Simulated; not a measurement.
Compare A (`C=[C](F)[GeH2][CH3]`) with its isomer B (`C/[C]([GeH3])=C\F`).

Program: an electronic-structure code. Geometries: PBE0-D4/def2-TZVP. ΔE: electronic, gas phase. CCSD(T)/CBS is the MP2 limit (def2-TZVPP, def2-QZVPP) plus CCSD(T) − MP2 in def2-TZVPP, frozen cores. Functionals use def2-TZVPP. B3LYP here is the variant with VWN-RPA as its local correlation; programs differ in this. For Ge outer-core shells are correlated without core-valence functions, which leaves a few kJ/mol of doubt a bond. Scalar relativity is left out up to krypton. Each species was taken in one conformer, which may not be the lowest.

Task: Which is lower in electronic energy at CCSD(T)/CBS, and by how much? (Estimate.)

Result: Computed: A, by 3.6 kcal/mol.

Task: Give E(B) − E(A) in kcal/mol with PBE0-D4, MP2/def2-TZVPP, B2PLYP, B3LYP-D4, PBE-D4, CCSD/def2-TZVPP, CCSD(T)/def2-TZVPP. (An estimate is asked.)

Result: The calculation gave: PBE0-D4 2.7, MP2/def2-TZVPP 3.5, B2PLYP 3.6, B3LYP-D4 3.4, PBE-D4 2.9, CCSD/def2-TZVPP 3.8, CCSD(T)/def2-TZVPP 3.7. None reverses the order clearly.

Largest T1 diagnostic: 0.012.

Wall times of runs on species here (12 atoms): PBE-D4/def2-TZVPP single point (2 runs), 3.1 to 3.2 s each; CCSD(T)/def2-TZVPP single point (2 runs), 6.5 to 6.8 min each. They ran on 4 threads of Arm Neoverse V1. The hosts were shared with other jobs. The program was a development build.
